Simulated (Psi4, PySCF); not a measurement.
CH₃GeNO, singlet, geometry from GFN2-xTB. Base run: BLYP/6-31G, TDA in PySCF.

PySCF was given this input:
```python
from pyscf import gto, scf, dft, tdscf

mol = gto.Mole()
mol.atom = '''
    Ge   -1.106318   -0.058909   -0.012907
    N     0.672749    0.035822    0.007849
    C     1.858375    0.098955    0.021681
    O     3.012279    0.160398    0.035143
    H    -1.508030   -0.572885    1.329525
    H    -1.590751    1.330066   -0.265377
    H    -1.456754   -0.999753   -1.117296
'''
mol.basis = '6-31g'
mol.charge = 0
mol.spin = 0
mol.verbose = 4
mol.build()

mf = dft.RKS(mol)
mf.xc = 'blyp'
mf.kernel()
td = mf.TDA()
td.nstates = 5
td.kernel()
td.analyze()
```

Programs used: Psi4, PySCF; a row that names a program was run with it.

Variants of this job, named by their change:

```json
[
 {"change": "base", "first excitation (eV)": "6.25", "oscillator strength of the first": "0.000", "second (eV)": "6.25"},
 {"change": "basis = def2-SVP", "first excitation (eV)": "6.52", "oscillator strength of the first": "0.000", "second (eV)": "6.52"},
 {"change": "states = triplets", "first excitation (eV)": "5.97", "oscillator strength of the first": "-", "second (eV)": "5.97"},
 {"change": "code = psi4", "first excitation (eV)": "6.25", "oscillator strength of the first": "0.000", "second (eV)": "6.25"},
 {"change": "functional = camb3lyp", "first excitation (eV)": "7.39", "oscillator strength of the first": "0.000", "second (eV)": "7.39"},
 {"change": "functional = bhandhlyp", "first excitation (eV)": "7.66", "oscillator strength of the first": "0.000", "second (eV)": "7.66"},
 {"change": "nstates = 10", "first excitation (eV)": "6.25", "oscillator strength of the first": "0.000", "second (eV)": "6.25"},
 {"change": "functional = hf", "first excitation (eV)": "8.13", "oscillator strength of the first": "0.000", "second (eV)": "8.37"},
 {"change": "guess vectors = 13 for 5 states", "first excitation (eV)": "6.25", "oscillator strength of the first": "0.000", "second (eV)": "6.25"},
 {"change": "functional = pbe0", "first excitation (eV)": "7.12", "oscillator strength of the first": "0.000", "second (eV)": "7.12"},
 {"change": "response = full linear response", "first excitation (eV)": "6.24", "oscillator strength of the first": "0.000", "second (eV)": "6.24"}
]
```

An iterative solver can miss low states, so a row lists the states that it found.
